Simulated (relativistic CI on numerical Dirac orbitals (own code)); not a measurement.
Sensitivity of the levels of Fm¹⁸⁺ to α and to the nuclear radius

Computed by Dirac-Coulomb-Breit CI, separate exchange-only KLI orbitals for each configuration, derivatives by finite differences, unscaled Slater integrals, QED left out (own radial code, finite nucleus).

Configuration list (outside the closed core [Xe] 4f14 5d10): 5f²6s², 5f6s²6p, 5f⁴, 5f³6s, 5f²6s6p, 5f6s6p², 6s²6p², 6s6p³, 5f²6p², 5f6p³. Double excitations out of closed p, d and f shells are left out; levels of such configurations are missing from the list, as are those of other unlisted configurations, and high levels can miss mixing partners.

With x = (α/α₀)² − 1 an excitation energy changes as ω = ω₀ + qx; K = 2q/ω₀ is the relative enhancement. Terms are leading LS components, so labels can repeat. The field-shift factor is F = δν/δ⟨r²⟩ for the transition from the lowest level.

Lowest level 5f²6s² ³H4.

```csv
Level,ω₀ (cm⁻¹),q (cm⁻¹),K,F (GHz/fm²)
5f²6s² ³F2,10668.1,-12770,-2.39,13.6
5f²6s² ³H5,22552.1,20600,1.83,9.11
5f²6s² ¹G4,28187.4,5142,0.365,22.6
5f²6s² ³F3,29462.8,11580,0.786,17
5f²6s² ³H6,39562.6,29760,1.5,14.7
5f²6s² ³P0,43459.9,-21250,-0.978,25.9
5f²6s² ¹D2,48360.8,3085,0.128,24
5f²6s² ³F4,54511.5,36360,1.33,23
5f6s²6p ³G3,56804.9,-527900,-18.6,471
5f²6s² ³P1,57516.5,19260,0.67,11.6
5f²6s² ¹I6,62595.5,29550,0.944,16.4
5f6s²6p ³F2,67432.9,-380700,-11.3,362
5f²6s² ³P2,78259.2,-73900,-1.89,100
5f6s²6p ³D3,86840.7,-503100,-11.6,477
5f6s²6p ³G4,92206.9,-486100,-10.5,462
5f²6s² ¹S0,110033.9,-206900,-3.76,218
6s²6p² ³P0,140973.4,-801700,-11.4,717
5f³6s ⁵I°4,174794.5,577700,6.61,-2390
5f³6s ⁵I°5,183181.4,585400,6.39,-2390
5f³6s ⁵F°1,196375.0,560800,5.71,-2380
5f³6s ⁵I°6,197038.3,601300,6.1,-2380
5f³6s ⁵F°2,199414.0,548100,5.5,-2370
5f³6s ³I°5,206081.1,592600,5.75,-2410
```

At this charge transitions that keep the count of f electrons are usually good to a few per cent. Terms inside the open d or f shell come out 10 to 20 % too wide with unscaled integrals. Levels that differ in their count of f electrons can be misplaced by several ten thousand cm⁻¹, since the correlation energy of f electrons is missing or only estimated; rates across such gaps can be off by orders of magnitude.
